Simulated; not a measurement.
Results of a calculation; reference values are marked as such.
Es80+, 19 electrons, occupied as [Ar] 3d1.

Level of theory: Dirac Kohn-Sham, BLYP, spin-unpolarised, spherical densities, finite nucleus; open shells are shared between the two j in proportion to 2j + 1; Fermi nuclear charge, rms radius 5.85 fm (estimated from 0.836 A^(1/3) + 0.57 fm) (a radial shooting solver on a logarithmic mesh with Libxc functionals).

Energy parts (eV):
total: -704268.03
kinetic: 950385.69
electron-nucleus: -1711691.99
Hartree: 64712.91
exchange-correlation: -7674.64

Orbitals (lengths in bohr, moments of r in powers of bohr; <r^-3> diverges for s and p1/2; r(max) is where P^2 peaks; r(90%) holds 90 % of the orbital's charge):
| orbital | occ. | eigenvalue (eV) | r(max) | <r> | r(90%) | <r^-3> |
|---|---|---|---|---|---|---|
| 1s1/2 | 2 | -145834.0 | 0.007066 | 0.01220 | 0.0228 | - |
| 2s1/2 | 2 | -33676.43 | 0.04312 | 0.04998 | 0.0795 | - |
| 2p1/2 | 2 | -32897.61 | 0.03003 | 0.03997 | 0.0683 | - |
| 2p3/2 | 4 | -27271.14 | 0.03980 | 0.05095 | 0.0827 | 47120 |
| 3s1/2 | 2 | -13121.37 | 0.1189 | 0.1250 | 0.184 | - |
| 3p1/2 | 2 | -12817.56 | 0.1090 | 0.1161 | 0.176 | - |
| 3p3/2 | 4 | -11320.92 | 0.1265 | 0.1331 | 0.198 | 13910 |
| 3d3/2 | 0.4 | -10926.54 | 0.09536 | 0.1130 | 0.173 | 2549 |
| 3d5/2 | 0.6 | -10617.96 | 0.09986 | 0.1179 | 0.179 | 1877 |
| 4s1/2 | 0 | -6844.344 | 0.2415 | 0.2402 | 0.341 | - |
| 4p1/2 | 0 | -6710.962 | 0.2337 | 0.2327 | 0.335 | - |
| 4p3/2 | 0 | -6139.937 | 0.2596 | 0.2570 | 0.368 | 5521 |
| 4d3/2 | 0 | -5966.963 | 0.2381 | 0.2388 | 0.349 | 1059 |
| 4d5/2 | 0 | -5844.966 | 0.2447 | 0.2453 | 0.357 | 757.6 |
| 4f5/2 | 0 | -5691.117 | 0.1870 | 0.2125 | 0.311 | 244.6 |
| 4f7/2 | 0 | -5642.409 | 0.1899 | 0.2156 | 0.314 | 226.7 |

The highest occupied level is 3d5/2 at -10618.0 eV. The electron density at the nucleus is 1.112e+07 e/bohr^3. The density falls to 0.001 e/bohr^3 at r = 0.43 bohr. For comparison, the ionisation energy in NIST's Atomic Spectra Database is 11010 eV (theoretical). In exact Kohn-Sham theory the highest level is minus the ionisation energy, but local and semilocal functionals leave it too shallow, through self-interaction and a potential that decays too fast; potentials with the right tail come closer. Summed over all electrons, <r^2> = 0.1888 bohr^2, which gives a Langevin (diamagnetic) susceptibility term of -0.15 x 10^-6 cm^3/mol.

Beside tabulated values, note that spin-unpolarised runs miss the spin-polarisation part of the exchange energy of open shells.

Time and hardware: the run behind this took 0.07 s of wall time on one thread of Arm Neoverse V2. The host was shared, so the time is rough.
